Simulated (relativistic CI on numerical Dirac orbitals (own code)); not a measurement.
# Sensitivity of the levels of Ac71+ to α and to the nuclear radius

Computed by Dirac-Coulomb-Breit CI, separate exchange-only KLI orbitals for each configuration, derivatives by finite differences, unscaled Slater integrals, QED left out (own radial code, finite nucleus).

Configuration list (outside the closed core [Ne]): 3s²3p⁶, 3s²3p⁵3d, 3s3p⁶3d, 3p⁶3d², 3p⁵3d³. Double excitations out of closed p, d and f shells are left out; levels of such configurations are missing from the list, as are those of other unlisted configurations, and high levels can miss mixing partners.

With x = (α/α₀)² − 1 an excitation energy changes as ω = ω₀ + qx; K = 2q/ω₀ is the relative enhancement. Terms are leading LS components, so labels can repeat. The field-shift factor is F = δν/δ⟨r²⟩ for the transition from the lowest level.

Lowest level 3s²3p⁶ ¹S0.

```csv
Level,ω₀ (cm⁻¹),q (cm⁻¹),K,F (GHz/fm²)
3s²3p⁵3d ³P°0,2453011,221900,0.181,74.9
3s²3p⁵3d ³P°1,2579538,236800,0.184,77.2
3s²3p⁵3d ³F°3,2603294,206900,0.159,75.9
3s²3p⁵3d ³D°2,2650361,218700,0.165,76.7
3s²3p⁵3d ³F°4,4015044,1.738e+06,0.866,164
3s²3p⁵3d ¹D°2,4074916,1.751e+06,0.859,163
3s²3p⁵3d ³D°3,4187885,1.751e+06,0.836,166
3s²3p⁵3d ¹P°1,4491638,1.779e+06,0.792,154
3s²3p⁵3d ³F°2,9453558,9.583e+06,2.03,-3430
3s²3p⁵3d ³D°1,9837662,9.643e+06,1.96,-3440
3s²3p⁵3d ³P°2,10958253,1.114e+07,2.03,-3340
3s²3p⁵3d ³F°3,11009171,1.114e+07,2.02,-3350
3s3p⁶3d ³D1,11928681,1.035e+07,1.74,-34300
```

At this charge energies of transitions that change n are usually good to better than 1 %, and those within a shell (Δn = 0) to a few per cent.
